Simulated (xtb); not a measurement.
Cl5Nb, triplet, geometry from GFN2-xTB (such geometries of metal compounds can be far from the true shape) (the triplet is an excited state: NbCl5 is d0, with a closed-shell singlet ground state); GFN2-xTB run with xtb.

A correct input:

The xtb input:
```
$ xtb mol.xyz --gfn 2 --chrg 0 --uhf 2 --json

# file mol.xyz
6

Nb    -0.01492354     0.13977076     0.08300446
Cl     1.75230604    -0.45338092    -1.28112881
Cl     1.01574328    -1.21183585     1.89369583
Cl    -0.98510748     0.92490739    -2.06409157
Cl    -1.53293634    -1.60118927     0.06099884
Cl    -0.21401343     2.00440447     1.19033848
```

It converges to -24.78681 Eh.

Edit:
```diff
-$ xtb mol.xyz --gfn 2 --chrg 0 --uhf 2 --json
+$ xtb mol.xyz --gfn 2 --chrg 0 --uhf 2 --iterations 3 --json
```

**Question.** What does the program do after this edit?

**Answer.** --iterations 3 is too few SCF cycles. The run doesn't converge: `-1- scf: Self consistent charge iterator did not converge`.

Edit:
```diff
 # file mol.xyz
-6
+7
```

**Question.** What happens when this is run?

**Answer.** The first line of the XYZ file counts one atom too many. The program stops before any SCF cycle: `-1- Error: Atom number missmatch in xyz file`.

Edit:
```diff
-$ xtb mol.xyz --gfn 2 --chrg 0 --uhf 2 --json
+$ xtb mol.xyz --gfn 3 --chrg 0 --uhf 2 --json
```

**Question.** What does the program do after this edit?

**Answer.** --gfn 3 names no method. The program accepts it and gives the same energy as the correct input, -24.78681 Eh, so here the slip does no harm.

Edit:
```diff
-Cl     1.75230604    -0.45338092    -1.28112881
+Cl    0.51524533   -0.03817474   -0.32623552
```

**Question.** What happens when this is run?

**Answer.** Atom 2 was placed far too close to atom 1. The run ends without an error, but with the wrong result: 45.47496 Eh against -24.78681 Eh for the correct input (70.26 Eh). Signs: gap 2.11 eV in place of 0.40 eV; gradient norm 275.298 Eh/bohr in place of 0.000 Eh/bohr.
